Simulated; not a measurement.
Cu(NCMe)(OH) (C2H4CuNO). Charge 0, multiplicity 1. Geometry PBE0-D4/def2-SVP.

```xyz
9

C     0.246    0.669   -0.351
C     0.752    1.803   -1.093
Cu   -0.793   -1.671    1.178
N    -0.158   -0.238    0.242
O    -1.439   -3.008    2.150
H     0.615    2.725   -0.509
H     0.214    1.903   -2.047
H     1.824    1.671   -1.301
H    -1.260   -3.855    1.731
```

Question: Estimate the orbital energies around the gap (eV) with PBE-D4/def2-SVP, PBE-D4/def2-TZVP, r2SCAN-D4/def2-TZVP, B97M-V/def2-TZVP, PBE0-D4/def2-TZVP.

Answer: 
```json
{"orbital": "HOMO−13", "PBE-D4/def2-SVP": "-13.54", "PBE-D4/def2-TZVP": "-13.84", "r2SCAN-D4/def2-TZVP": "-14.49", "B97M-V/def2-TZVP": "-14.74", "PBE0-D4/def2-TZVP": "-15.89"}
{"orbital": "HOMO−12", "PBE-D4/def2-SVP": "-12.04", "PBE-D4/def2-TZVP": "-12.23", "r2SCAN-D4/def2-TZVP": "-12.71", "B97M-V/def2-TZVP": "-12.82", "PBE0-D4/def2-TZVP": "-14.10"}
{"orbital": "HOMO−11", "PBE-D4/def2-SVP": "-12.03", "PBE-D4/def2-TZVP": "-12.22", "r2SCAN-D4/def2-TZVP": "-12.71", "B97M-V/def2-TZVP": "-12.78", "PBE0-D4/def2-TZVP": "-14.06"}
{"orbital": "HOMO−10", "PBE-D4/def2-SVP": "-11.92", "PBE-D4/def2-TZVP": "-12.18", "r2SCAN-D4/def2-TZVP": "-12.64", "B97M-V/def2-TZVP": "-12.78", "PBE0-D4/def2-TZVP": "-14.06"}
{"orbital": "HOMO−9", "PBE-D4/def2-SVP": "-9.41", "PBE-D4/def2-TZVP": "-9.64", "r2SCAN-D4/def2-TZVP": "-9.97", "B97M-V/def2-TZVP": "-10.00", "PBE0-D4/def2-TZVP": "-11.25"}
{"orbital": "HOMO−8", "PBE-D4/def2-SVP": "-9.38", "PBE-D4/def2-TZVP": "-9.59", "r2SCAN-D4/def2-TZVP": "-9.93", "B97M-V/def2-TZVP": "-9.96", "PBE0-D4/def2-TZVP": "-11.22"}
{"orbital": "HOMO−7", "PBE-D4/def2-SVP": "-9.00", "PBE-D4/def2-TZVP": "-9.47", "r2SCAN-D4/def2-TZVP": "-9.76", "B97M-V/def2-TZVP": "-9.79", "PBE0-D4/def2-TZVP": "-10.83"}
{"orbital": "HOMO−6", "PBE-D4/def2-SVP": "-6.20", "PBE-D4/def2-TZVP": "-6.72", "r2SCAN-D4/def2-TZVP": "-6.89", "B97M-V/def2-TZVP": "-6.87", "PBE0-D4/def2-TZVP": "-8.15"}
{"orbital": "HOMO−5", "PBE-D4/def2-SVP": "-6.00", "PBE-D4/def2-TZVP": "-6.46", "r2SCAN-D4/def2-TZVP": "-6.60", "B97M-V/def2-TZVP": "-6.63", "PBE0-D4/def2-TZVP": "-8.09"}
{"orbital": "HOMO−4", "PBE-D4/def2-SVP": "-5.15", "PBE-D4/def2-TZVP": "-5.65", "r2SCAN-D4/def2-TZVP": "-5.74", "B97M-V/def2-TZVP": "-5.76", "PBE0-D4/def2-TZVP": "-7.53"}
{"orbital": "HOMO−3", "PBE-D4/def2-SVP": "-5.12", "PBE-D4/def2-TZVP": "-5.64", "r2SCAN-D4/def2-TZVP": "-5.74", "B97M-V/def2-TZVP": "-5.76", "PBE0-D4/def2-TZVP": "-7.53"}
{"orbital": "HOMO−2", "PBE-D4/def2-SVP": "-5.12", "PBE-D4/def2-TZVP": "-5.52", "r2SCAN-D4/def2-TZVP": "-5.58", "B97M-V/def2-TZVP": "-5.66", "PBE0-D4/def2-TZVP": "-7.06"}
{"orbital": "HOMO−1", "PBE-D4/def2-SVP": "-4.43", "PBE-D4/def2-TZVP": "-4.88", "r2SCAN-D4/def2-TZVP": "-4.92", "B97M-V/def2-TZVP": "-4.87", "PBE0-D4/def2-TZVP": "-6.01"}
{"orbital": "HOMO", "PBE-D4/def2-SVP": "-3.88", "PBE-D4/def2-TZVP": "-4.42", "r2SCAN-D4/def2-TZVP": "-4.57", "B97M-V/def2-TZVP": "-4.58", "PBE0-D4/def2-TZVP": "-5.73"}
{"orbital": "LUMO", "PBE-D4/def2-SVP": "-1.30", "PBE-D4/def2-TZVP": "-1.58", "r2SCAN-D4/def2-TZVP": "-1.37", "B97M-V/def2-TZVP": "-1.31", "PBE0-D4/def2-TZVP": "-0.66"}
{"orbital": "LUMO+1", "PBE-D4/def2-SVP": "-1.25", "PBE-D4/def2-TZVP": "-1.53", "r2SCAN-D4/def2-TZVP": "-1.33", "B97M-V/def2-TZVP": "-1.27", "PBE0-D4/def2-TZVP": "-0.64"}
{"orbital": "LUMO+2", "PBE-D4/def2-SVP": "-0.24", "PBE-D4/def2-TZVP": "-0.67", "r2SCAN-D4/def2-TZVP": "-0.04", "B97M-V/def2-TZVP": "-0.58", "PBE0-D4/def2-TZVP": "0.01"}
{"orbital": "LUMO+3", "PBE-D4/def2-SVP": "0.61", "PBE-D4/def2-TZVP": "0.16", "r2SCAN-D4/def2-TZVP": "0.79", "B97M-V/def2-TZVP": "0.29", "PBE0-D4/def2-TZVP": "1.04"}
{"orbital": "LUMO+4", "PBE-D4/def2-SVP": "2.09", "PBE-D4/def2-TZVP": "1.58", "r2SCAN-D4/def2-TZVP": "2.50", "B97M-V/def2-TZVP": "1.83", "PBE0-D4/def2-TZVP": "2.35"}
{"orbital": "LUMO+5", "PBE-D4/def2-SVP": "2.11", "PBE-D4/def2-TZVP": "1.58", "r2SCAN-D4/def2-TZVP": "2.52", "B97M-V/def2-TZVP": "1.83", "PBE0-D4/def2-TZVP": "2.35"}
```

Wall time of the runs with 9 atoms in the input: PBE-D4/def2-SVP single point, 0.8 s; PBE-D4/def2-TZVP single point, 1.9 s; PBE0-D4/def2-TZVP single point, 2.5 s; r2SCAN-D4/def2-TZVP single point, 2.8 s; B97M-V/def2-TZVP single point, 6.5 s. They ran on 2 threads of Intel Xeon 6975P-C. Launch command: `dft run in.yaml --threads 2 --pin off --events-out ev --progress --plain --max-ram 4352MiB`. The times give a sense of scale, and aren't a controlled comparison. The hosts were shared, and the program was a development build.
